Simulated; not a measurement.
Consider the hydrogenolysis of a C–Ge bond: `C/C(F)=[CH]/[GeH3]` + H₂ → `C=C(C)F` + GeH₄.

Program: an electronic-structure code. Geometries: PBE0-D4/def2-TZVP. ΔE: electronic, gas phase. CCSD(T)/CBS adds triple-zeta CCSD(T) − MP2 to the extrapolated MP2 energy (def2 sets, frozen cores). This one scheme is used for every species. DFT in def2-TZVPP. B3LYP here is the variant with VWN-RPA as its local correlation; programs differ in this. For Ge outer-core shells are correlated without core-valence functions, which leaves a few kJ/mol of doubt a bond. Scalar relativity is left out up to krypton.

```
             level  ΔE (kJ/mol)
       LDA (SPW92)        -30.6
           BLYP-D4        -27.1
         r2SCAN-D4        -27.5
           PBE0-D4        -30.3
      CAM-B3LYP-D4        -35.2
             B3LYP        -41.1
  CCSD(T)/def2-SVP        -34.9
CCSD(T)/def2-TZVPP        -25.9
```

What does CCSD(T)/CBS give? (Estimate.)

The program gave: -25.3 kJ/mol. The listed levels differ from it by -5.3, -1.8, -2.2, -5.0, -9.9, -15.8, -9.6, -0.6 kJ/mol.

Largest T1 diagnostic among the species: 0.012.

At CCSD(T), def2-SVP lies −9.5 kJ/mol from the extrapolated value and def2-TZVPP −0.6 kJ/mol. The D4 term adds +10.1 kJ/mol with B3LYP and +5.6 kJ/mol with PBE0; it sums over pairs of atoms, weighted by their polarisabilities, and B3LYP, whose exchange is more repulsive, gets the larger term. Leaving LDA and LC-ωPBE aside and taking each functional with its dispersion term where it has one, the values, not all of them listed here, spread over 15.3 kJ/mol, from B97M-V to revPBE-D4.

CCSD(T)/CBS has its own doubt, a few kJ/mol and more with outer-core shells, so smaller differences from it don't rank the levels.

Wall times of runs on species here (2 to 12 atoms): BLYP-D4/def2-TZVPP single point (4 runs), 0.1 to 2.5 s each on 2 to 4 threads; PBE0-D4/def2-TZVPP single point (4 runs), 0.05 to 3.9 s each on 2 to 4 threads; LC-wPBE/def2-TZVPP single point (2 runs), 1.3 to 3.3 s each on 4 threads; PBE0-D4/def2-TZVP vibrational analysis (4 runs), 0.15 s to 3.8 min each on 2 to 4 threads. The processor was Arm Neoverse V1 (where recorded). Some hosts were shared with other jobs. The program was a development build.
